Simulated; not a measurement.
Z-matrix (Å, degrees):
```
C
C 1 1.349
O 1 1.330 2 126.6
H 1 1.087 2 121.7 3 -179.9
In 2 2.124 1 119.9 3 -178.6
S 2 1.783 1 115.4 3 -4.0
H 3 0.977 1 106.2 2 -0.1
H 5 1.726 2 115.9 1 -1.8
H 5 1.717 2 119.6 1 178.9
H 6 1.345 2 98.8 1 103.1
```

Total charge 0; spin multiplicity 1. In takes the def2 core potential.

**Question.** List the r2SCAN/def2-TZVPP orbital energies in eV. (Best estimate.)

**Answer.** Computed: Occupied: -2409.45, -517.02, -275.19, -273.63, -213.84, -157.94, -157.84, -157.69, -125.38, -82.12, -81.78, -81.76, -28.55, -20.84, -19.40, -19.19, -19.19, -19.19, -19.10, -18.36, -15.63, -12.73, -12.08, -10.90, -10.40, -9.98, -9.01, -7.77, -7.35, -6.30, -5.90. Lowest empty: -2.18, -0.79, -0.26, 0.44, 0.65, 1.06, 1.42, 2.28.
